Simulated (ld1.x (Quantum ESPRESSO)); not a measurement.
**PBE TM dataset for Rb, scalar-relativistic all-electron reference.**

ld1.x (Quantum ESPRESSO) 7.5 was run on this input:

```
&input
   title='Rb', zed=37., rel=1, dft='PBE', iswitch=3,
   config='[Kr] 4d-2 5s1 5p0',
   nld=3, rlderiv=2.20, eminld=-4.0, emaxld=5.0, deld=0.02
 /
 &inputp
   pseudotype=2, tm=.true., lloc=0,
   nlcc=.true., new_core_ps=.true., rcore=1.35,
   file_pseudopw='Rb.UPF', file_wfcaegen='ae.wfc', file_wfcncgen='nc.wfc', file_beta='beta', file_chi='chi'
 /
3
4P  2  1   6.00   0.00  2.00  2.00  0.0
4D  3  2  -2.00  -0.10  1.90  1.90  0.0
4S  1  0   2.00   0.00  1.95  1.95  0.0
 &test
   configts(1)='4s2 4p6 5s1 5p0'
 /
```

Command:

```bash
ld1.x < Rb.in > Rb.out
```

Resulting log (shortened: banner, matrices, multipoles, cross overlaps and the repeated all-electron block are left out):

```
Program LD1 v.7.5
     --------------------------- All-electron run ----------------------------

     Rb
     scalar relativistic calculation

     atomic number is 37.00
     dft =PBE   lsd =0 sic =0 latt =0  beta=0.20 tr2=1.0E-14
     Exchange-correlation= PBE
                           (   1   4   3   4   0   0   0)
     mesh =1219 r(mesh) = 100.89517 a.u. xmin = -7.00 dx = 0.01250
     1 Ry =  13.60569312 eV, c = 137.03599908

     n l     nl                  e(Ry)          e(Ha)          e(eV)
     1 0     1S 1( 2.00)     -1104.9653      -552.4827    -15033.8190
     2 0     2S 1( 2.00)      -147.6027       -73.8014     -2008.2376
     2 1     2P 1( 6.00)      -130.8456       -65.4228     -1780.2446
     3 0     3S 1( 2.00)       -21.9027       -10.9513      -298.0010
     3 1     3P 1( 6.00)       -16.5281        -8.2640      -224.8757
     4 0     4S 1( 2.00)        -2.3441        -1.1720       -31.8931
     4 1     4P 1( 6.00)        -1.1733        -0.5867       -15.9639
     3 2     3D 1(10.00)        -7.6412        -3.8206      -103.9637
     5 0     5S 1( 1.00)        -0.1640        -0.0820        -2.2314
     5 1     5P 1( 0.00)        -0.0550        -0.0275        -0.7488

     final scf error:  3.4E-15 reached in  35 iterations

     Etot =   -5962.397269 Ry,   -2981.198635 Ha,  -81122.547526 eV

     Ekin =    6106.474080 Ry,    3053.237040 Ha,   83082.812402 eV
     Encl =  -14369.272565 Ry,   -7184.636283 Ha, -195503.912926 eV
     Eh   =    2501.730071 Ry,    1250.865036 Ha,   34037.771627 eV
     Exc  =    -201.328856 Ry,    -100.664428 Ha,   -2739.218628 eV

     normalization and overlap integrals

     s(1S/1S) =  1.000000  <r> =   0.0403  <r2> =    0.0022  r(max) =   0.0264
     s(2S/2S) =  1.000000  <r> =   0.1778  <r2> =    0.0373  r(max) =   0.1498
     s(2P/2P) =  1.000000  <r> =   0.1551  <r2> =    0.0294  r(max) =   0.1196
     s(3S/3S) =  1.000000  <r> =   0.5106  <r2> =    0.2994  r(max) =   0.4500
     s(3P/3P) =  1.000000  <r> =   0.5188  <r2> =    0.3145  r(max) =   0.4444
     s(4S/4S) =  1.000000  <r> =   1.4556  <r2> =    2.4173  r(max) =   1.2543
     s(4P/4P) =  1.000000  <r> =   1.7265  <r2> =    3.4651  r(max) =   1.4213
     s(3D/3D) =  1.000000  <r> =   0.5253  <r2> =    0.3382  r(max) =   0.3922
     s(5S/5S) =  1.000000  <r> =   5.2464  <r2> =   31.6785  r(max) =   4.3780
     s(5P/5P) =  1.000000  <r> =   7.6044  <r2> =   66.9191  r(max) =   6.2126

     ------------------------ End of All-electron run ------------------------

     --------------------- Generating NC pseudopotential ---------------------

      Generating local pot.: lloc=0, matching radius rcloc =   1.9500

      Computing core charge for nlcc:

       r > 1.35 : true rho core
      Core charge pseudized with two Bessel functions
      Integrated core pseudo-charge :   4.44

      Wfc   4P  rcut= 1.992  Using Troullier-Martins method

      Wfc   4D  rcut= 1.895  Using Troullier-Martins method

     ------------------- End of pseudopotential generation -------------------

     Computing logarithmic derivative in   2.18770
     Computing logarithmic derivative in   2.18770
     Computing the partial wave expansion
       no projector for channel:   0
     R is outside the sphere for l=    1 j= 0.00
     R is outside the sphere for l=    2 j= 0.00

     ---------------------- Testing the pseudopotential ----------------------

     Rb
     scalar relativistic calculation

     atomic number is 37.00   valence charge is  9.00
     dft =PBE   lsd =0 sic =0 latt =0  beta=0.20 tr2=1.0E-14
     mesh =1219 r(mesh) = 100.89517 xmin = -7.00 dx = 0.01250

     n l     nl             e AE (Ry)        e PS (Ry)    De AE-PS (Ry)
     1 0     4S   1( 2.00)       -2.34410       -2.34410        0.00000
     2 1     4P   1( 6.00)       -1.17332       -1.17333        0.00001
     2 0     5S   1( 1.00)       -0.16400       -0.17158        0.00757  !
     3 1     5P   1( 0.00)       -0.05503       -0.05626        0.00123

     eps = 4.1E-15  iter = 24

     Etot =   -5962.397269 Ry,   -2981.198635 Ha,  -81122.547526 eV
     Etotps =   -54.073519 Ry,     -27.036760 Ha,    -735.707707 eV

     Ekin =      13.891632 Ry,       6.945816 Ha,     189.005279 eV
     Encl =     -92.340508 Ry,     -46.170254 Ha,   -1256.356617 eV
     Ehrt =      38.747479 Ry,      19.373739 Ha,     527.186302 eV
     Ecxc =     -13.768063 Ry,      -6.884031 Ha,    -187.324040 eV
     (Ecc =      -5.215429 Ry,      -2.607715 Ha,     -70.959532 eV)
     Epseu=      -0.604058 Ry,      -0.302029 Ha,      -8.218631 eV

     ---------------------- End of pseudopotential test ----------------------
```

ld1.x takes every shell without a wave as core, so the model core holds the 5s electrons as well and exchange and correlation see them twice. This cancels in the reference configuration, but the file is broken for other ones, and its errors say nothing about a proper core correction.

Generation and configuration tests took about 2.5 s on one core of a shared server CPU.

Transferability test of the new file with ld1.x, input:

```
&input
   title='Rb', zed=37., rel=1, dft='PBE', iswitch=2,
   config='[Kr] 4d-2 5s1 5p0'
 /
 &test
   file_pseudo='Rb.UPF', nconf=6,
   configts(1)='4s2 4p6 5s1 5p0',
   configts(2)='4s2 4p6 5s0 5p0',
   configts(3)='4s2 4p6 5s0.5 5p0',
   configts(4)='4s2 4p6 5s0 5p1',
   configts(5)='4s1 4p6 5s1 5p0',
   configts(6)='4s2 4p5 5s1 5p0'
 /
```

```bash
ld1.x < Rb.test.in > Rb.test.out
```

Pseudopotential blocks of its output, shortened (energy terms left out):

```
     ---------------------- Testing the pseudopotential ----------------------

     n l     nl             e AE (Ry)        e PS (Ry)    De AE-PS (Ry)
     1 0     4S   1( 2.00)       -2.34410       -2.34410        0.00000
     2 1     4P   1( 6.00)       -1.17332       -1.17333        0.00001
     2 0     5S   1( 1.00)       -0.16400       -0.17158        0.00757  !
     3 1     5P   1( 0.00)       -0.05503       -0.05626        0.00123

     eps = 3.9E-15  iter = 24

     Etot =   -5962.397269 Ry,   -2981.198635 Ha,  -81122.547526 eV
     Etotps =   -54.073519 Ry,     -27.036760 Ha,    -735.707706 eV

     ---------------------- End of pseudopotential test ----------------------

          ---------------------- Testing the pseudopotential ----------------------

     n l     nl             e AE (Ry)        e PS (Ry)    De AE-PS (Ry)
     1 0     4S   1( 2.00)       -2.76580       -2.78299        0.01718  !
     2 1     4P   1( 6.00)       -1.59127       -1.60759        0.01632  !
     2 0     5S   1( 0.00)       -0.44447       -0.49608        0.05160  !
     3 1     5P   1( 0.00)       -0.26435       -0.13651       -0.12784  !

     eps = 7.7E-15  iter = 15

     Etot =   -5962.091956 Ry,   -2981.045978 Ha,  -81118.393519 eV
     Etotps =   -53.745147 Ry,     -26.872574 Ha,    -731.239978 eV
     dEtot_ae =       0.305314 Ry
     dEtot_ps =       0.328372 Ry,   Delta E=      -0.023058 Ry

     ---------------------- End of pseudopotential test ----------------------

          ---------------------- Testing the pseudopotential ----------------------

     n l     nl             e AE (Ry)        e PS (Ry)    De AE-PS (Ry)
     1 0     4S   1( 2.00)       -2.53975       -2.54899        0.00925  !
     2 1     4P   1( 6.00)       -1.36772       -1.37652        0.00880  !
     2 0     5S   1( 0.50)       -0.30291       -0.32569        0.02278  !
     3 1     5P   1( 0.00)       -0.16522       -0.05140       -0.11383  !

     eps = 3.7E-15  iter = 20

     Etot =   -5962.281266 Ry,   -2981.140633 Ha,  -81120.969215 eV
     Etotps =   -53.949955 Ry,     -26.974978 Ha,    -734.026535 eV
     dEtot_ae =       0.116004 Ry
     dEtot_ps =       0.123564 Ry,   Delta E=      -0.007560 Ry

     ---------------------- End of pseudopotential test ----------------------

          ---------------------- Testing the pseudopotential ----------------------

     n l     nl             e AE (Ry)        e PS (Ry)    De AE-PS (Ry)
     1 0     4S   1( 2.00)       -2.45002       -2.45146        0.00143
     2 1     4P   1( 6.00)       -1.27704       -1.27783        0.00079
     2 0     5S   1( 0.00)       -0.21400       -0.22333        0.00933  !
     3 1     5P   1( 1.00)       -0.09887       -0.09577       -0.00310

     eps = 4.2E-15  iter = 21

     Etot =   -5962.285541 Ry,   -2981.142770 Ha,  -81121.027377 eV
     Etotps =   -53.952035 Ry,     -26.976017 Ha,    -734.054830 eV
     dEtot_ae =       0.111729 Ry
     dEtot_ps =       0.121484 Ry,   Delta E=      -0.009755 Ry

     ---------------------- End of pseudopotential test ----------------------

          ---------------------- Testing the pseudopotential ----------------------

     n l     nl             e AE (Ry)        e PS (Ry)    De AE-PS (Ry)
     1 0     4S   1( 1.00)       -3.22487       -3.21351       -0.01136  !
     2 1     4P   1( 6.00)       -2.00050       -1.98848       -0.01202  !
     2 0     5S   1( 1.00)       -0.59803       -0.62557        0.02754  !
     3 1     5P   1( 0.00)       -0.39105       -0.40725        0.01619  !

     eps = 5.6E-15  iter = 15

     Etot =   -5959.623811 Ry,   -2979.811905 Ha,  -81084.812698 eV
     Etotps =   -51.304501 Ry,     -25.652251 Ha,    -698.033299 eV
     dEtot_ae =       2.773459 Ry
     dEtot_ps =       2.769018 Ry,   Delta E=       0.004441 Ry

     ---------------------- End of pseudopotential test ----------------------

          ---------------------- Testing the pseudopotential ----------------------

     n l     nl             e AE (Ry)        e PS (Ry)    De AE-PS (Ry)
     1 0     4S   1( 2.00)       -3.17097       -3.15909       -0.01189  !
     2 1     4P   1( 5.00)       -1.95590       -1.94682       -0.00908  !
     2 0     5S   1( 1.00)       -0.59325       -0.61869        0.02544  !
     3 1     5P   1( 0.00)       -0.38903       -0.40444        0.01541  !

     eps = 4.3E-15  iter = 14

     Etot =   -5960.843514 Ry,   -2980.421757 Ha,  -81101.407602 eV
     Etotps =   -52.523169 Ry,     -26.261585 Ha,    -714.614120 eV
     dEtot_ae =       1.553756 Ry
     dEtot_ps =       1.550350 Ry,   Delta E=       0.003406 Ry

     ---------------------- End of pseudopotential test ----------------------
```
